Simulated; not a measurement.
Computed with an electronic-structure code on PBE0-D4/def2-TZVP structures; ΔE is electronic, products minus reactants. CBS: MP2 limit from def2 TZ/QZ plus the TZ coupled-cluster correction, frozen cores. Functionals use def2-TZVPP. B3LYP here is the variant with VWN-RPA as its local correlation; programs differ in this. One conformer a species, not always the lowest.

Reaction (substitution at a C–C bond): `CC1BOB1` + `CC(N)O` → `CNC(C)O` + `B1CBO1`

Question: Is it downhill or uphill in electronic energy at CCSD(T)/CBS, and by how much? (An estimate is asked.)

Answer: Computed: Uphill: ΔE = +6.3 kcal/mol.

Question: What do these levels give: ωB97X-V, r2SCAN, B3LYP, SCS-MP2/def2-TZVPP, HF/CBS(def2), MP2/CBS(def2)? (An estimate is asked.)

Answer: Computed: ωB97X-V 5.8, r2SCAN 6.2, B3LYP 6.3, SCS-MP2/def2-TZVPP 6.0, HF/CBS(def2) 5.7, MP2/CBS(def2) 6.7 kcal/mol.

Largest T1 diagnostic among the species: 0.014.

Wall-clock times of runs on species here: CCSD(T)/def2-TZVPP single point (4 runs), 15 s to 4.6 min each. They ran on 2 to 4 threads of various Arm Neoverse and Intel Xeon processors. Shared hosts; development build.
